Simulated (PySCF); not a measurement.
CH$_{3}$Cl$_{2}$FSSi, singlet, geometry from GFN2-xTB.

PySCF was given this input:
```python
from pyscf import gto, scf, dft, solvent

mol = gto.M(
    atom='''
C    -2.247114   -0.765313   -1.296914
S    -0.917017    0.472945   -1.494397
Si    0.346787   -0.071252    0.136027
F     0.773751   -1.611272   -0.098884
Cl    2.012731    1.015208    0.131787
Cl   -0.609737   -0.103428    1.897520
H    -2.741162   -0.621017   -0.342078
H    -2.944546   -0.592170   -2.108910
H    -1.828990   -1.763347   -1.369817
''',
    basis='6-31g',
    charge=0,
    spin=0,
    verbose=4,
)

mf = dft.RKS(mol)
mf.xc = 'm062x'
mf = mf.PCM()
mf.with_solvent.method = 'IEF-PCM'
mf.with_solvent.eps = 1.8819
mf.kernel()
```

Question: What is the computed Mulliken (on the basis functions themselves) charges in atom order (M062X/6-31G, IEF-PCM(n-hexane) in PySCF)?

Answer: C1 -0.72, S2 -0.01, Si3 0.81, F4 -0.43, Cl5 -0.17, Cl6 -0.18, H7 0.23, H8 0.24, H9 0.24

Question: Predict the dipole moment from M062X/6-31G, IEF-PCM(n-hexane).

Answer: 2.61 D

Question: What is the computed nuclear repulsion energy (M062X/6-31G, IEF-PCM(n-hexane))?

Answer: 553.9538 Eh

Question: Predict the number of basis functions from M062X/6-31G, IEF-PCM(n-hexane).

Answer: 76
